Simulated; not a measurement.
**Nudged elastic band run: Be27H2S**

input.yaml

```yaml
crystal:
  lattice:
    - [6.87, 0.0, 0.0]
    - [3.435, 5.949595, 0.0]
    - [0.0, 0.0, 14.58843]
  atoms:
    - { symbol: Be, position: [0.0, 0.0, 0.0685475] }
    - { symbol: Be, position: [0.3333333, 0.0, 0.0685475] }
    - { symbol: Be, position: [0.6666667, 0.0, 0.0685475] }
    - { symbol: Be, position: [0.0, 0.3333333, 0.0685475] }
    - { symbol: Be, position: [0.3333333, 0.3333333, 0.0685475] }
    - { symbol: Be, position: [0.6666667, 0.3333333, 0.0685475] }
    - { symbol: Be, position: [0.0, 0.6666667, 0.0685475] }
    - { symbol: Be, position: [0.3333333, 0.6666667, 0.0685475] }
    - { symbol: Be, position: [0.6666667, 0.6666667, 0.0685475] }
    - { symbol: Be, position: [-0.12152082, 0.24601733, 0.18942094] }
    - { symbol: Be, position: [0.20882898, 0.2110456, 0.18939838] }
    - { symbol: Be, position: [0.58205718, 0.20810417, 0.19316065] }
    - { symbol: Be, position: [-0.08603721, 0.54140289, 0.18997152] }
    - { symbol: Be, position: [0.21125335, 0.57992009, 0.18895622] }
    - { symbol: Be, position: [0.54268516, 0.54504705, 0.18892005] }
    - { symbol: Be, position: [-0.12539654, 0.87659859, 0.19256511] }
    - { symbol: Be, position: [0.24603685, 0.87590561, 0.18944315] }
    - { symbol: Be, position: [0.54331072, 0.91526412, 0.19246306] }
    - { symbol: Be, position: [0.00302018, 0.00032593, 0.30471085] }
    - { symbol: Be, position: [0.32754433, 0.00035511, 0.31135274] }
    - { symbol: Be, position: [0.66596972, 0.00113031, 0.32677057] }
    - { symbol: Be, position: [0.00051372, 0.33283732, 0.31535325] }
    - { symbol: Be, position: [0.32850882, 0.33704366, 0.30411539] }
    - { symbol: Be, position: [0.66764027, 0.3398202, 0.31072806] }
    - { symbol: Be, position: [0.00624003, 0.66056451, 0.31145689] }
    - { symbol: Be, position: [0.33341652, 0.6667708, 0.31378394] }
    - { symbol: Be, position: [0.66690582, 0.66330627, 0.30494622] }
    - { symbol: S, position: [0.67731505, -0.01195858, 0.47479918] }
    - { symbol: H, position: [0.73506977, 0.14588015, 0.49673451] }
    - { symbol: H, position: [0.45853519, 0.12931191, 0.49876401] }
basis:
  ecutwfc: 420.0
kpoints:
  mp_grid: { grid: [4, 4, 1] }
hamiltonian:
  xc: lda
scf:
  occupations: { method: gaussian, width: 0.05 }
  lower_state_search: "off"
neb:
  images: 3
  f_tol: 0.03
  initial_path: idpp
  max_iterations: 65
  constraints: [{ sites: [0, 1, 2, 3, 4, 5, 6, 7, 8] }]
  final_atoms:
    - { symbol: Be, position: [0.0, 0.0, 0.0685475] }
    - { symbol: Be, position: [0.3333333, 0.0, 0.0685475] }
    - { symbol: Be, position: [0.6666667, 0.0, 0.0685475] }
    - { symbol: Be, position: [0.0, 0.3333333, 0.0685475] }
    - { symbol: Be, position: [0.3333333, 0.3333333, 0.0685475] }
    - { symbol: Be, position: [0.6666667, 0.3333333, 0.0685475] }
    - { symbol: Be, position: [0.0, 0.6666667, 0.0685475] }
    - { symbol: Be, position: [0.3333333, 0.6666667, 0.0685475] }
    - { symbol: Be, position: [0.6666667, 0.6666667, 0.0685475] }
    - { symbol: Be, position: [-0.12398152, 0.21171374, 0.18892005] }
    - { symbol: Be, position: [0.24729611, 0.20806958, 0.18997152] }
    - { symbol: Be, position: [0.54458667, 0.24658678, 0.18895622] }
    - { symbol: Be, position: [-0.12335596, 0.58193081, 0.19246306] }
    - { symbol: Be, position: [0.20793678, 0.54326528, 0.19256511] }
    - { symbol: Be, position: [0.57937017, 0.5425723, 0.18944315] }
    - { symbol: Be, position: [-0.0846095, 0.87477086, 0.19316065] }
    - { symbol: Be, position: [0.2118125, 0.91268402, 0.18942094] }
    - { symbol: Be, position: [0.5421623, 0.87771229, 0.18939838] }
    - { symbol: Be, position: [0.00097359, 0.00648689, 0.31072806] }
    - { symbol: Be, position: [0.33384704, -0.00049599, 0.31535325] }
    - { symbol: Be, position: [0.66184214, 0.00371035, 0.30411539] }
    - { symbol: Be, position: [0.00023914, 0.32997296, 0.30494622] }
    - { symbol: Be, position: [0.33957335, 0.3272312, 0.31145689] }
    - { symbol: Be, position: [0.66674984, 0.33343749, 0.31378394] }
    - { symbol: Be, position: [-0.00069696, 0.667797, 0.32677057] }
    - { symbol: Be, position: [0.3363535, 0.66699262, 0.30471085] }
    - { symbol: Be, position: [0.66087765, 0.6670218, 0.31135274] }
    - { symbol: S, position: [1.01064837, -0.34529189, 0.47479918] }
    - { symbol: H, position: [1.06840309, -0.18745316, 0.49673451] }
    - { symbol: H, position: [0.79186851, -0.2040214, 0.49876401] }
  order_check: true
```

Run as:

```bash
$ dft run input.yaml --threads 2 --pin off --max-ram 5120MiB --backend cpu --events-out ev --progress --plain --runs-dir out
```

Output, in part (warnings, iteration lines):

```
NEB end point (image 0): max|allowed force component| = 1.211e-2 eV/Å (the criterion of neb.relax_end_points is 1.000e-2)
NEB iter   1: max|band force component| = 1.587e0 eV/Å  barrier→ = 0.5457 eV  barrier← = 0.5457 eV  Δτ_max = 0.2000 Å  (52 SCF iters)
NEB iter   2: max|band force component| = 5.877e-1 eV/Å  barrier→ = 0.4333 eV  barrier← = 0.4333 eV  Δτ_max = 0.2000 Å  (28 SCF iters)
NEB iter   3: max|band force component| = 5.648e-1 eV/Å  barrier→ = 0.3938 eV  barrier← = 0.3938 eV  Δτ_max = 0.2000 Å  (27 SCF iters)
NEB iter   4: max|band force component| = 7.881e-1 eV/Å  barrier→ = 0.3296 eV  barrier← = 0.3296 eV  Δτ_max = 0.1059 Å  (27 SCF iters)
NEB iter   5: max|band force component| = 5.915e-1 eV/Å  barrier→ = 0.2821 eV  barrier← = 0.2821 eV  CI = image 2  Δτ_max = 0.1004 Å  (27 SCF iters)
NEB iter   6: max|band force component| = 3.385e-1 eV/Å  barrier→ = 0.2109 eV  barrier← = 0.2109 eV  CI = image 2  Δτ_max = 0.1946 Å  (25 SCF iters)
NEB iter   7: max|band force component| = 2.579e-1 eV/Å  barrier→ = 0.2615 eV  barrier← = 0.2615 eV  CI = image 2  Δτ_max = 0.1927 Å  (24 SCF iters)
NEB iter   8: max|band force component| = 1.445e-1 eV/Å  barrier→ = 0.2501 eV  barrier← = 0.2501 eV  CI = image 2  Δτ_max = 0.1826 Å  (26 SCF iters)
NEB iter   9: max|band force component| = 5.560e-2 eV/Å  barrier→ = 0.2545 eV  barrier← = 0.2545 eV  CI = image 2  Δτ_max = 0.1585 Å  (25 SCF iters)
NEB iter  10: max|band force component| = 4.940e-2 eV/Å  barrier→ = 0.2483 eV  barrier← = 0.2483 eV  CI = image 2  Δτ_max = 0.2000 Å  (22 SCF iters)
NEB iter  11: max|band force component| = 6.013e-2 eV/Å  barrier→ = 0.2448 eV  barrier← = 0.2448 eV  CI = image 2  Δτ_max = 0.0996 Å  (24 SCF iters)
NEB iter  12: max|band force component| = 4.063e-2 eV/Å  barrier→ = 0.2422 eV  barrier← = 0.2422 eV  CI = image 2  Δτ_max = 0.1463 Å  (22 SCF iters)
NEB iter  13: max|band force component| = 2.587e-2 eV/Å  barrier→ = 0.2407 eV  barrier← = 0.2407 eV  CI = image 2  CI's point: of a kind that is not told: the force calls were inconclusive, a negative curvature could not be distinguished from the path's own, the only one lies far off the path, or fixed occupations may fill a level only in part  Δτ_max = 0.0000 Å  (398 SCF iters)
```

It converged. By the program's own check the climbing image is of a kind that is not told: the force calls were inconclusive, a negative curvature could not be distinguished from the path's own, the only one lies far off the path, or fixed occupations may fill a level only in part (lowest curvatures found: -1.76 and 0.04 eV/Å²). Limits of this set-up: coarse k mesh, thin slab, slab without dipole correction, no dispersion correction for a molecule that may bind weakly, a typed lattice constant that wasn't relaxed here.

Final band (atoms are numbered from 1 in the order of the input):

```
image  path coordinate (Å)  energy (eV)  Be21–S28 (Å)  Be25–S28 (Å)
    0                 0.00        0.000          2.16          3.28
    1                 1.24        0.041          2.15          2.92
    2                 2.48        0.241          2.46          2.33
    3                 3.77        0.037          3.21          2.19
    4                 5.06        0.000          3.46          2.16
```

The run took 27 min on 2 threads of Arm Neoverse V1, on a shared host, peak memory 1.9 GiB.
